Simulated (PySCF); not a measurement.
Isomers of C4H12OSSi2, one GFN2-xTB conformer each. Single-point energies are computed at PBE0/pcSseg-1 (PySCF, gas phase, no added dispersion term), electronic only.

```csv
SMILES,GFN2-xTB relative energy (kJ/mol)
C=C[Si@H](OC)[SiH2]SC,11.9
CC(C)(C=O)[SiH2][SiH2]S,42.4
CS[C@@H]([SiH3])[SiH2]C(C)=O,171.3
O=C(CC[SiH3])C[SiH2]S,0.0
```

Conformers: `[CH2:1]=[CH:2][Si@H:3]([O:4][CH3:5])[SiH2:6][S:7][CH3:8]` with C1–C2–Si3–O4 151°, C2–Si3–O4–C5 61°, C2–Si3–Si6–S7 -58°, Si3–Si6–S7–C8 -175°; `[CH3:1][C:2]([CH3:3])([CH:4]=[O:5])[SiH2:6][SiH2:7][SH:8]` with C1–C2–C4–O5 174°, C1–C2–Si6–Si7 -165°, C2–Si6–Si7–S8 -164°, Si6–Si7–S8–H 61°; `[CH3:1][S:2][C@@H:3]([SiH3:4])[SiH2:5][C:6]([CH3:7])=[O:8]` with C1–S2–C3–Si4 -57°, S2–C3–Si5–C6 -96°, C3–Si5–C6–C7 -141°; `[O:1]=[C:2]([CH2:3][CH2:4][SiH3:5])[CH2:6][SiH2:7][SH:8]` with O1–C2–C3–C4 21°, C2–C3–C4–Si5 -46°, O1–C2–C6–Si7 23°, C2–C6–Si7–S8 55°, C6–Si7–S8–H -64°.

**Question.** What does PBE0/pcSseg-1 give for the same structures?

**Answer.** 
| SMILES | PBE0/pcSseg-1 E (Eh) | PBE0/pcSseg-1 (kJ/mol) | GFN2-xTB (kJ/mol) | point group |
| --- | --- | --- | --- | --- |
| O=C(CC[SiH3])C[SiH2]S | -1211.34952 | 0.0 | 0.0 | C1 |
| C=C[Si@H](OC)[SiH2]SC | -1211.33874 | 28.3 | 11.9 | C1 |
| CC(C)(C=O)[SiH2][SiH2]S | -1211.33749 | 31.6 | 42.4 | C1 |
| CS[C@@H]([SiH3])[SiH2]C(C)=O | -1211.30051 | 128.7 | 171.3 | C1 |

Both levels put the same isomer lowest; measured from each level's own lowest isomer, the values differ by up to 42.6 kJ/mol (CS[C@@H]([SiH3])[SiH2]C(C)=O: 171.3 against 128.7). As drawn, the lowest has an S–H bond, which the highest lacks. Neighbours about 10 kJ/mol apart or less (C=C[Si@H](OC)[SiH2]SC and CC(C)(C=O)[SiH2][SiH2]S) can change places with a better method, another conformer or zero-point energy.

**Question.** Which frontier levels, dipoles and rotational constants go with these structures?

**Answer.** 
```
                      SMILES  HOMO (eV, PBE0/pcSseg-1)  LUMO (eV)  dipole (D)       A, B, C (MHz)
       O=C(CC[SiH3])C[SiH2]S                     -7.33      -1.15        4.09  1996, 642.9, 543.6
       C=C[Si@H](OC)[SiH2]SC                     -6.61      -0.48        1.55  1953, 632.2, 500.8
     CC(C)(C=O)[SiH2][SiH2]S                     -6.74      -1.61        4.95  2313, 642.0, 578.8
CS[C@@H]([SiH3])[SiH2]C(C)=O                     -6.11      -1.34        2.40  1558, 776.9, 723.2
```

Run times: 4 timed runs behind this (PBE0/pcSseg-1 NMR shielding; inputs of 20 atoms) took 36 s to 3.1 min of wall time each, on one thread of various Arm Neoverse and Intel Xeon processors. The hosts were shared with other jobs.
